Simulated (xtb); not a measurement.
xtb input (GFN2-xTB):

```bash
xtb mol.xyz --gfn 2 --sp --chrg 0 --uhf 1
```
mol.xyz:
```
2

Sn    -0.00000000    -0.00000000    -1.04855623
Br     0.00000000     0.00000000     1.49793747
```

Output:

```
-----------------------------------------------------------
     |                   =====================                   |
     |                           x T B                           |
     |                   =====================                   |
     |                         S. Grimme                         |
     |          Mulliken Center for Theoretical Chemistry        |
     |                    University of Bonn                     |
      -----------------------------------------------------------

   xtb is free software: you can redistribute it and/or modify it under
   the terms of the GNU Lesser General Public License as published by
   the Free Software Foundation, either version 3 of the License, or
   (at your option) any later version.

   xtb is distributed in the hope that it will be useful,
   but WITHOUT ANY WARRANTY; without even the implied warranty of
   MERCHANTABILITY or FITNESS FOR A PARTICULAR PURPOSE.  See the
   GNU Lesser General Public License for more details.

   Cite this work as:
   * C. Bannwarth, E. Caldeweyher, S. Ehlert, A. Hansen, P. Pracht,
     J. Seibert, S. Spicher, S. Grimme, WIREs Comput. Mol. Sci., 2020, 11,
     e01493. DOI: 10.1002/wcms.1493

   for GFN2-xTB:
   * C. Bannwarth, S. Ehlert and S. Grimme., J. Chem. Theory Comput., 2019,
     15, 1652-1671. DOI: 10.1021/acs.jctc.8b01176
   for GFN1-xTB:
   * S. Grimme, C. Bannwarth, P. Shushkov, J. Chem. Theory Comput., 2017,
     13, 1989-2009. DOI: 10.1021/acs.jctc.7b00118
   for GFN0-xTB:
   * P. Pracht, E. Caldeweyher, S. Ehlert, S. Grimme, ChemRxiv, 2019, preprint.
     DOI: 10.26434/chemrxiv.8326202.v1
   for GFN-FF:
   * S. Spicher and S. Grimme, Angew. Chem. Int. Ed., 2020, 59, 15665-15673.
     DOI: 10.1002/anie.202004239

   for ALPB and GBSA implicit solvation:
   * S. Ehlert, M. Stahn, S. Spicher, S. Grimme, J. Chem. Theory Comput.,
     2021, 17, 4250-4261. DOI: 10.1021/acs.jctc.1c00471

   for ddCOSMO and CPCM-X implicit solvation:
   * M. Stahn, S. Ehlert, S. Grimme, J. Phys. Chem. A,
     2023, XX, XXXX-XXXX. DOI: 10.1021/acs.jpca.3c04382

   for DFT-D4:
   * E. Caldeweyher, C. Bannwarth and S. Grimme, J. Chem. Phys., 2017,
     147, 034112. DOI: 10.1063/1.4993215
   * E. Caldeweyher, S. Ehlert, A. Hansen, H. Neugebauer, S. Spicher,
     C. Bannwarth and S. Grimme, J. Chem. Phys., 2019, 150, 154122.
     DOI: 10.1063/1.5090222
   * E. Caldeweyher, J.-M. Mewes, S. Ehlert and S. Grimme, Phys. Chem. Chem. Phys.
     2020, 22, 8499-8512. DOI: 10.1039/D0CP00502A

   for sTDA-xTB:
   * S. Grimme and C. Bannwarth, J. Chem. Phys., 2016, 145, 054103.
     DOI: 10.1063/1.4959605

   in the mass-spec context:
   * V. Asgeirsson, C. Bauer and S. Grimme, Chem. Sci., 2017, 8, 4879.
[...]
         4        2.0000           -0.4148978             -11.2899
         5        2.0000           -0.4148978             -11.2899
         6        0.5000           -0.2866952              -7.8014 (HOMO)
         7        0.5000           -0.2866952              -7.8014 (LUMO)
         8                         -0.1989446              -5.4136
         9                         -0.1383854              -3.7657
        10                         -0.1383854              -3.7657
        11                         -0.0836655              -2.2767
       ...                                ...                  ...
        18                          0.5252366              14.2924
      -------------------------------------------------------------
                  HL-Gap            0.0000000 Eh            0.0000 eV
             Fermi-level           -0.3187459 Eh           -8.6735 eV

 SCC (total)                   0 d,  0 h,  0 min,  0.003 sec
 SCC setup                      ...        0 min,  0.000 sec (  3.428%)
 Dispersion                     ...        0 min,  0.000 sec (  1.220%)
 classical contributions        ...        0 min,  0.000 sec (  0.793%)
 integral evaluation            ...        0 min,  0.000 sec ( 12.702%)
 iterations                     ...        0 min,  0.002 sec ( 66.030%)
 molecular gradient             ...        0 min,  0.000 sec ( 12.928%)
 printout                       ...        0 min,  0.000 sec (  2.535%)

         :::::::::::::::::::::::::::::::::::::::::::::::::::::
         ::                     SUMMARY                     ::
         :::::::::::::::::::::::::::::::::::::::::::::::::::::
         :: total energy              -6.221734371597 Eh    ::
         :: gradient norm              0.006012490685 Eh/a0 ::
         :: HOMO-LUMO gap              0.000000000004 eV    ::
         ::.................................................::
         :: SCC energy                -6.223195610140 Eh    ::
         :: -> isotropic ES            0.003515789577 Eh    ::
         :: -> anisotropic ES          0.001874174154 Eh    ::
         :: -> anisotropic XC         -0.007127233965 Eh    ::
         :: -> dispersion             -0.001092017532 Eh    ::
         :: repulsion energy           0.001461238543 Eh    ::
         :: add. restraining           0.000000000000 Eh    ::
         :: total charge               0.000000000000 e     ::
         :::::::::::::::::::::::::::::::::::::::::::::::::::::

           -------------------------------------------------
          |                Property Printout                |
           -------------------------------------------------

    * Orbital Energies and Occupations

         #    Occupation            Energy/Eh            Energy/eV
      -------------------------------------------------------------
         1        2.0000           -0.8328219             -22.6622
         2        2.0000           -0.7937059             -21.5978
         3        2.0000           -0.4308272             -11.7234
         4        2.0000           -0.4148978             -11.2899
         5        2.0000           -0.4148978             -11.2899
         6        0.5000           -0.2866952              -7.8014 (HOMO)
         7        0.5000           -0.2866952              -7.8014 (LUMO)
         8                         -0.1989446              -5.4136
         9                         -0.1383854              -3.7657
Note: The following floating-point exceptions are signalling: IEEE_UNDERFLOW_FLAG IEEE_DENORMAL
normal termination of xtb
        10                         -0.1383854              -3.7657
        11                         -0.0836655              -2.2767
        12                         -0.0836655              -2.2767
        13                          0.0578567               1.5744
        14                          0.0578567               1.5744
        15                          0.0848994               2.3102
        16                          0.0895950               2.4380
        17                          0.0895950               2.4380
        18                          0.5252366              14.2924
      -------------------------------------------------------------
                  HL-Gap            0.0000000 Eh            0.0000 eV
             Fermi-level           -0.3187459 Eh           -8.6735 eV

     #   Z          covCN         q      C6AA      α(0)
     1  50 Sn       0.828     0.224   508.208    49.508
     2  35 Br       0.828    -0.224   191.005    22.283

 Mol. C6AA /au·bohr⁶  :       1301.667076
 Mol. C8AA /au·bohr⁸  :     129531.750388
 Mol. α(0) /au        :         71.790700

Wiberg/Mayer (AO) data.
largest (>0.10) Wiberg bond orders for each atom

 ---------------------------------------------------------------------------
     #   Z sym  total        # sym  WBO       # sym  WBO       # sym  WBO
 ---------------------------------------------------------------------------
     1  50 Sn   1.300 --     2 Br   1.300
     2  35 Br   1.300 --     1 Sn   1.300
 ---------------------------------------------------------------------------

Topologies differ in total number of bonds
Writing topology from bond orders to xtbtopo.mol

molecular dipole:
                 x           y           z       tot (Debye)
 q only:        0.000       0.000      -1.076
   full:        0.000       0.000      -2.472       6.283
molecular quadrupole (traceless):
                xx          xy          yy          xz          yz          zz
 q only:        0.457       0.000       0.457       0.000       0.000      -0.913
  q+dip:        1.489       0.000       1.489       0.000      -0.000      -2.978
   full:        2.745      -0.000       2.745       0.000       0.000      -5.491

           -------------------------------------------------
          | TOTAL ENERGY               -6.221734371597 Eh   |
          | GRADIENT NORM               0.006012490685 Eh/α |
          | HOMO-LUMO GAP               0.000000000004 eV   |
           -------------------------------------------------

------------------------------------------------------------------------
------------------------------------------------------------------------
 total:
 SCF:
```
